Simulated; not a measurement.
C₂H₈Mg₂⁺, that is (MeMg-mu-H)2 with one electron fewer. The state is a doublet with charge 1. Geometry B3LYP-D4/def2-SVP, that of the neutral singlet; atoms count from 1.

```xyz
12

Mg   -0.008    0.193    1.388
C    -0.012    0.537    3.451
H     1.254    0.018    0.001
Mg    0.000   -0.234   -1.381
C     0.011   -0.529   -3.453
H    -1.262   -0.068    0.007
H     0.809    0.003    3.962
H    -0.956    0.215    3.926
H     0.114    1.610    3.684
H    -0.957   -0.904   -3.826
H     0.222    0.411   -3.995
H     0.785   -1.253   -3.763
```

(1) Estimate the Mulliken populations from the PBE0/def2-TZVP orbitals of the program.

(2) Where does the spin sit?

(3) And the Mayer bond orders between bonded heavy atoms (over 0.3)?

Answers

(1) 
| atom | charge (e) | spin (α − β) |
| --- | --- | --- |
| Mg1 | 0.73 | 0.03 |
| C2 | -0.64 | 0.44 |
| H3 | -0.21 | 0.03 |
| Mg4 | 0.73 | 0.03 |
| C5 | -0.64 | 0.44 |
| H6 | -0.21 | 0.03 |
| H7 | 0.21 | 0.00 |
| H8 | 0.21 | 0.00 |
| H9 | 0.21 | 0.00 |
| H10 | 0.21 | 0.00 |
| H11 | 0.21 | 0.00 |
| H12 | 0.21 | 0.00 |
Mulliken values and Mayer orders depend strongly on the basis.

(2) Summed by element: Mg 0.06, C 0.88, H 0.06, of 1 unpaired in all. Largest on single atoms: C5 0.44, C2 0.44, H3 0.03.

(3) Mg1–C2 0.57 (2.09 Å); Mg4–C5 0.57 (2.09 Å).
